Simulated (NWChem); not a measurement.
System: GaNH6O; SMILES of its parts N.[OH][GaH2]

The following NWChem deck was run.

```
start job
memory heap 200 mb stack 900 mb global 1100 mb
geometry units angstroms noautosym
  Ga    -0.412192     0.268680    -0.004857
  H     -1.189580     0.281034     1.386141
  H     -1.158190     0.336646    -1.411355
  O      1.336433     0.877892     0.028395
  H      1.398962     1.848661    -0.064838
  N      0.389230    -1.712294    -0.007658
  H      0.784021    -1.934156    -0.978202
  H     -0.274438    -2.500162     0.290397
  H      1.211771    -1.659600     0.678394
end
basis spherical
  * library def2-svp
end
dft
  xc xpbe96 cpbe96
  disp vdw 4
  grid fine
  iterations 150
end
driver
  maxiter 120
  tight
end
task dft optimize
task dft freq
```

The level has its own optimisation; frequencies are unscaled.

Question: What results follow from this input? (PBE-D3(BJ)/def2-SVP.) Quantities: r Ga–O (Å); r Ga–N (Å); r H–O (Å); highest harmonic frequency (cm⁻¹); lowest (cm⁻¹); zero-point energy (kcal/mol); dipole (D).

Answer: The r Ga–O (Å) is 1.861, the r Ga–N (Å) comes out as 2.153 and the r H–O (Å) comes out as 0.973. The highest harmonic frequency (cm⁻¹) is 3761 and the lowest (cm⁻¹) is 111. The zero-point energy (kcal/mol) is 39.7 and the dipole (D) is 4.11.
